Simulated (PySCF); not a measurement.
Delta-SCF ions had no search for a lower state. Excitations are Tamm–Dancoff values on a coarser integration grid. The basis has no diffuse functions, so Rydberg states are missing or too high.

Z-matrix (Å, degrees):
```
C
N 1 1.4158
H 2 1.0147 1 111.91
H 2 1.0147 3 109.46 1 124.53
B 1 1.6934 2 117.99 3 -34.87
H 5 1.1980 1 119.70 2 2.24
B 1 1.7038 2 117.44 3 -177.11
H 7 1.1965 1 119.58 2 -1.52
B 1 1.7134 2 119.61 3 110.50
H 9 1.1983 1 118.97 2 -1.56
B 1 1.7276 2 120.36 3 37.95
H 11 1.1977 1 118.98 2 0.59
B 1 1.7301 2 117.18 3 -106.27
H 13 1.1952 1 119.34 2 0.23
B 11 1.7485 12 126.32 1 140.42
H 15 1.1980 11 126.15 12 9.28
C 15 1.7227 16 119.07 11 -140.46
N 17 1.4157 15 120.14 16 0.93
H 18 1.0146 17 111.93 15 27.28
H 18 1.0146 19 109.44 17 124.61
B 17 1.6954 18 117.69 19 -45.45
H 21 1.1974 17 119.79 18 2.14
B 17 1.6985 18 117.64 19 172.38
H 23 1.1971 17 119.57 18 -1.77
B 17 1.7201 18 119.93 19 99.83
H 25 1.1980 17 118.90 18 -1.27
B 17 1.7322 18 117.18 19 -116.60
H 27 1.1951 17 119.27 18 -0.05
```
Charge 0, spin multiplicity 1.

**Question.** Predict the HOMO–LUMO gap, dipole moment, vertical ionisation energy (Delta-SCF), S1–T1 gap (TDA) and T1 excitation (TDA) from PySCF with PBE0-D3(BJ)/def2-SVP.

**Answer.** 
The HOMO–LUMO gap is 7.57 eV and the dipole moment is 1.45 D. The vertical ionisation energy (Delta-SCF) is 9.19 eV, the S1–T1 gap (TDA) comes out as 0.17 eV and the T1 excitation (TDA) comes out as 6.15 eV.
